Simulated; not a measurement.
Gas-phase electronic energies from the program, PBE0-D4/def2-TZVP geometries. CCSD(T)/CBS is the MP2 limit (def2-TZVPP, def2-QZVPP) plus CCSD(T) − MP2 in def2-TZVPP, frozen cores. This one scheme is used for every species. Functionals use def2-TZVPP. B3LYP here is the variant with VWN-RPA as its local correlation; programs differ in this. Scalar relativity is left out up to krypton. One conformer a species, not always the lowest.

Reaction (ligand exchange at a Zn–C bond): `[CH3][Zn][CH2]C=O` + `[SiH3]N[SiH3]` → `[CH3][Zn][N]([SiH3])[SiH3]` + `CC=O`

`[CH3][Zn][CH2]C=O`:

Cartesian coordinates in Å:
```
C -0.159 0.262 2.430
Zn -0.075 0.341 0.497
C -0.019 0.450 -1.473
C 0.260 -0.892 -1.998
O -0.567 -1.738 -2.244
H -1.141 -0.087 2.758
H 0.594 -0.427 2.820
H 0.019 1.246 2.870
H 0.755 1.170 -1.749
H -1.011 0.798 -1.774
H 1.342 -1.123 -2.137
```

`[SiH3]N[SiH3]`:

Cartesian coordinates in Å:
```
Si -1.380 -0.657 -0.316
N 0.268 -0.197 -0.539
Si 1.284 0.732 0.501
H -1.898 0.098 0.851
H -1.537 -2.116 -0.058
H -2.189 -0.337 -1.524
H 0.715 -0.569 -1.365
H 0.424 1.307 1.565
H 1.957 1.826 -0.251
H 2.355 -0.087 1.135
```

`[CH3][Zn][N]([SiH3])[SiH3]`:

```xyz
14

C     0.243    2.513   -1.692
Zn    0.088    0.924   -0.620
N    -0.059   -0.604    0.408
Si    0.722   -2.028   -0.151
Si   -0.967   -0.511    1.862
H     0.802    2.302   -2.606
H     0.765    3.299   -1.143
H    -0.745    2.885   -1.972
H    -0.235   -3.147   -0.390
H     1.753   -2.527    0.804
H     1.403   -1.721   -1.444
H    -1.508    0.874    1.997
H    -0.144   -0.801    3.071
H    -2.119   -1.458    1.876
```

`CC=O`:

Cartesian coordinates in Å:
```
C 0.274 -0.481 0.333
C -0.342 0.624 -0.462
O -0.064 0.886 -1.599
H 0.740 -0.066 1.232
H 1.011 -1.022 -0.258
H -0.510 -1.164 0.676
H -1.109 1.222 0.079
```

```tsv
level	ΔE (kJ/mol)	difference from CCSD(T)/CBS
PBE0-D4	-41.6	9.1
B3LYP-D4	-44.0	6.7
ωB97M-V	-44.1	6.6
B2PLYP	-44.6	6.1
PBE0	-38.2	12.5
B3LYP	-38.2	12.5
CCSD/def2-TZVPP	-51.0	-0.3
MP2/def2-QZVPP	-50.7	0.0
SCS-MP2/def2-QZVPP	-52.9	-2.2
CCSD/CBS(def2)	-50.7	0.0
CCSD(T)/CBS	-50.7	0
```

Largest T1 diagnostic among the species: 0.015.

From PBE to PBE0 (25 % exact exchange), in def2-TZVPP and without D4, ΔE moves by −3.5 kJ/mol. The D4 term adds −5.8 kJ/mol with B3LYP and −3.4 kJ/mol with PBE0; it sums over pairs of atoms, weighted by their polarisabilities, and B3LYP, whose exchange is more repulsive, gets the larger term.

CCSD(T)/CBS has its own doubt, a few kJ/mol, so smaller differences from it don't rank the levels.

Wall-clock times of runs on species here (7 to 14 atoms): B3LYP-D4/def2-TZVPP single point (4 runs), 1 to 7 s each on 2 to 4 threads, plus one NVIDIA H100 GPU for 2 of the runs; B97M-V/def2-TZVPP single point (3 runs), 2.5 to 11 s each on 2 to 4 threads, plus one NVIDIA H100 GPU for one of the runs; CCSD(T)/def2-QZVPP single point, 17 s on one NVIDIA H100 GPU, with 2 threads; PBE0-D4/def2-TZVP vibrational analysis (3 runs), 21 s to 2.8 min each on 2 to 4 threads, plus one NVIDIA H100 GPU for one of the runs. They ran on AMD EPYC 7R13 or Arm Neoverse V1 (where recorded). Some hosts and some GPUs were shared, and the program was a development build.
